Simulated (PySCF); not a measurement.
NMR data sheet: C₃H₃F₃O₂

```
Formula                               : C3H3F3O2
SMILES                                : COC(=O)C(F)(F)F
Point group of the computed structure : C1
Degrees of unsaturation               : 1
Carbon signals                        : 3
Proton signals                        : 1
```

Bonds (- single, = double, # triple, : aromatic): C1-O2 1.430 Å, O2-C3 1.320 Å, C3=O4 1.193 Å, C3-C5 1.545 Å, C5-F6 1.333 Å, C5-F7 1.334 Å, C5-F8 1.321 Å. C1 carries H9, H10, H11.

Theoretical values (PySCF): NMR shieldings at B97-2/pcSseg-2/GIAO, geometry: PBE0-D3(BJ)/def2-TZVP. Equivalent nuclei averaged, non-relativistic, single conformer, no solvent model.

Shifts are taken against calculated references (same method and geometry level): $^{1}$H (31.64 ppm) and $^{13}$C (185.38 ppm) against TMS; $^{19}$F (175.98 ppm) vs CFCl3; $^{17}$O (327.66 ppm) against H2O.

| carbon | δC, type | δH (multiplicity) | HMBC from (2–3 bonds) | span of the C tensor (ppm) |
| --- | --- | --- | --- | --- |
| C1 | 56.5, CH3 | 3.81 (s) | – | 80 |
| C3 | 167.2, C | – | H9/H10/H11 | 151 |
| C5 | 125.4, C | – | – | 35 |

Other nuclei:
```csv
atoms,nucleus,environment,δ (ppm),σ (ppm)
F6/F7/F8,$^{19}$F,fluorine of a CF3 group,-86.7,262.7
O4,$^{17}$O,ester carbonyl oxygen,416.6,-89.0
O2,$^{17}$O,ester alkoxy oxygen,178.2,149.5
```

1. Carbon types of the structure: 2 × C, 1 × CH3, which accounts for all hydrogens.
2. δC 167.2: ester carbonyl carbon; it is a carbonyl in resonance with an O or N lone pair, the region of acids, esters and amides.
3. δC 125.4: CF3 carbon; 3 electronegative neighbours deshield it.
4. δC 56.5: methyl carbon bonded to O; the inductive effect lowers its shielding.
5. δH 3.81: hydrogen on a methyl carbon bonded to O; its carbon carries O, an electronegative neighbour.

Splittings by $^{19}$F in the carbon and heteronuclear signals aren't shown, as no couplings were computed. Shifts are as computed. Against solution values, carbons near 30 ppm lie about +3 ppm off and those near 130 ppm about +7 ppm. Of 1309 compounds with measured shifts, 239 miss one by over three times the rms of a fit or turn the order of signals round; such compounds aren't used in these exercises. Unscaled 19F shifts against computed CFCl3 carry errors that often reach 10 to 50 ppm. Unscaled 17O shifts of doubly bonded oxygen tend to come out too high, by tens of ppm or more. Experimental scales use liquid or dissolved standards, which lie at an offset from isolated H2O (liquid H2O: subtract about 36 ppm).

Cost: the B97-2/pcSseg-2 NMR shielding run behind this (11 atoms in its input) took 1.8 min of wall time on 2 threads of Intel Xeon at 2.5 GHz, with a peak memory of 2.1 GiB. The host was shared with other jobs.
